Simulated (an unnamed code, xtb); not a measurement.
**Ligand exchange: BH(CH3)2 + C2H2S → B(CH3)2(SH) + C2H2**

Species: BH(CH3)2, singlet; C2H2S (ethynethiol) `C#CS`, singlet; B(CH3)2(SH), singlet; C2H2 `C#C`, singlet. The partners trade H for SH: B–H and C–SH bonds give way to B–SH and C–H.

Shapes, held fixed at every level: PBE0-D4/def2-TZVP. Programs: unnamed code, xtb 6.7.1, xtb 6.7.1 later snapshot. The zero-point and thermal change to 298 K, harmonic and unscaled (PBE0-D4/def2-TZVP), is +6.4 kJ/mol.

(1) Estimate ΔH(298 K) of this reaction.

## Answers

(1) The highest level, CCSD(T)/CBS estimate, gives ΔH(298 K) = -133.0 kJ/mol; the levels span -141.0 to -69.1. GFN2-xTB strays far from the other rows. The column of differences is taken from that level and isn't an error. No measured value is set beside it here. The CBS estimate extrapolates MP2 from def2-TZVPP and def2-QZVPP and adds CCSD(T) − MP2 in the triple-zeta set, cores frozen.

```json
{"level": "GFN2-xTB", "kind": "semi-empirical", "ΔH(298 K) (kJ/mol)": "-69.1", "less CCSD(T)/CBS estimate": "+63.9"}
{"level": "HF/def2-SVP", "kind": "Hartree–Fock", "ΔH(298 K) (kJ/mol)": "-131.0", "less CCSD(T)/CBS estimate": "+2.0"}
{"level": "SPW92/def2-TZVPP", "kind": "LDA", "ΔH(298 K) (kJ/mol)": "-122.9", "less CCSD(T)/CBS estimate": "+10.1"}
{"level": "r2SCAN-D4/def2-TZVPP", "kind": "meta-GGA", "ΔH(298 K) (kJ/mol)": "-125.8", "less CCSD(T)/CBS estimate": "+7.2"}
{"level": "PBE0-D4/def2-TZVPP", "kind": "global hybrid", "ΔH(298 K) (kJ/mol)": "-124.6", "less CCSD(T)/CBS estimate": "+8.4"}
{"level": "wB97X-V/def2-TZVPP", "kind": "range-separated hybrid", "ΔH(298 K) (kJ/mol)": "-125.9", "less CCSD(T)/CBS estimate": "+7.1"}
{"level": "MP2/def2-SVP", "kind": "perturbation theory", "ΔH(298 K) (kJ/mol)": "-141.0", "less CCSD(T)/CBS estimate": "-8.0"}
{"level": "CCSD/def2-TZVPP", "kind": "coupled cluster or CI", "ΔH(298 K) (kJ/mol)": "-131.6", "less CCSD(T)/CBS estimate": "+1.4"}
{"level": "CCSD(T)/CBS estimate", "kind": "coupled cluster or CI", "ΔH(298 K) (kJ/mol)": "-133.0", "less CCSD(T)/CBS estimate": "0.0"}
```

Run times, on 1 to 2 threads of various AMD EPYC, Arm Neoverse and Intel Xeon processors (where recorded), for example: PBE0-D4/def2-TZVPP single point in the unnamed code (4 runs, 4 to 11 atoms), 0.4 to 3.9 s each on 2 threads; wB97X-V/def2-TZVPP single point in the unnamed code (4 runs, 4 to 11 atoms), 0.85 to 11 s each on 2 threads; PBE0-D4/def2-TZVP vibrational analysis in the unnamed code (4 runs, 4 to 11 atoms), 6 s to 2.7 min each on 2 threads. Some hosts were shared, so the times are rough. The unnamed code was a development build.
